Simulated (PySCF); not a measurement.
## AlAt: from constants to spectrum

RHF-CCSD(T) constants of AlAt, ¹Σ⁺ (singlet), closed shell (Al cc-pV(D+d)Z, At cc-pVDZ-PP with ECP60; scalar-relativistic core potentials (PySCF 2.14); masses 26.9815 and 209.9871 u):

- ωe: 293.8 cm⁻¹
- ωexe: 0.822 cm⁻¹
- Be: 0.099683 cm⁻¹
- αe: 0.000422 cm⁻¹
- De to Al + At: 3.36 eV

Problem. What force constant and bond length do these constants imply?

Solution. Reduced mass μred = 23.909 u; k = 5.8918×10⁻⁷·μred·ωe² (u, cm⁻¹, mdyn/Å) = 1.22 mdyn/Å; Re = √(16.8576/(μred·Be)) (u, cm⁻¹, Å) = 2.660 Å.

Problem. Estimate the centrifugal constant D from the Kratzer relation and find the Dunham coefficient a1.

Solution. D = 4Be³/ωe² = 4.59e-08 cm⁻¹; a1 = −1 − αeωe/(6Be²) = -3.08.

Correlated steps freeze 9 core orbitals. Correlated levels converge slowly with the basis: in double zeta they bind strong bonds too weakly, by up to about 1 eV, and carry superposition errors of some tenths. These are scalar-relativistic numbers at best; spin–orbit coupling would shift them, the dissociation energy most. Where the molecule has an RHF reference, its open-shell atoms are computed with UHF.
